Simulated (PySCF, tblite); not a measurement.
Isomers of C5H15NSi2. Method: GFN2-xTB as coded in tblite; computed harmonic values from a numerical Hessian at the method's own geometry, unscaled. Against measured fundamentals such values can be off by several per cent, at times by over 20. Modes of hydrogen on silicon can be 10 to 20 % off. One conformer each.

Electronic energies: PBE0/pcSseg-1 single points on the GFN2-xTB geometries (PySCF, gas phase).

| SMILES | electronic energy, lowest = 0 (kJ/mol) |
| --- | --- |
| C[SiH2]/C=C/[SiH2]N(C)C | 162.0 |
| C=C(C)[SiH2]CN(C)[SiH3] | 218.4 |
| C/C=C/C[SiH2][SiH2]NC | 164.6 |
| CC(C)N1[SiH2]CC[SiH2]1 | 0.0 |
| [H]/N=C/C(C)(C)[SiH2]C[SiH3] | 164.8 |

Q: How do GFN2-xTB zero-point energies change the relative energies?

A: 
```csv
SMILES,ZPE (kJ/mol),of it from modes above 1550 cm⁻¹,electronic (kJ/mol),"with ZPE, lowest = 0 (kJ/mol)",lowest mode (cm⁻¹),rings
CC(C)N1[SiH2]CC[SiH2]1,491.4,250.2,0.0,0.0,44,1
C[SiH2]/C=C/[SiH2]N(C)C,476.6,258.6,162.0,147.2,15,0
C/C=C/C[SiH2][SiH2]NC,479.8,261.4,164.6,153.0,18,0
[H]/N=C/C(C)(C)[SiH2]C[SiH3],473.2,257.9,164.8,146.6,27,0
C=C(C)[SiH2]CN(C)[SiH3],473.5,255.4,218.4,200.4,16,0
```

The zero-point energies span 18.2 kJ/mol, from `[H]/N=C/C(C)(C)[SiH2]C[SiH3]` to `CC(C)N1[SiH2]CC[SiH2]1`. The lowest isomer stays, but the order above it changes.

Q: And how do the electronic energies of GFN2-xTB itself compare?

A: `CC(C)N1[SiH2]CC[SiH2]1` 0.0; `C[SiH2]/C=C/[SiH2]N(C)C` 215.6; `C/C=C/C[SiH2][SiH2]NC` 202.9; `[H]/N=C/C(C)(C)[SiH2]C[SiH3]` 244.2; `C=C(C)[SiH2]CN(C)[SiH3]` 184.5 kJ/mol, lowest = 0. Against the energies above, taken from the same isomer `CC(C)N1[SiH2]CC[SiH2]1`, the largest difference is 79.4 kJ/mol.

Wall times with 23 atoms in the input: PBE0/pcSseg-1 NMR shielding in PySCF (5 runs), 44 s to 2.7 min each. They ran on one thread of various Arm Neoverse and Intel Xeon processors (where recorded). The times give a sense of scale. Some hosts were shared with other jobs.
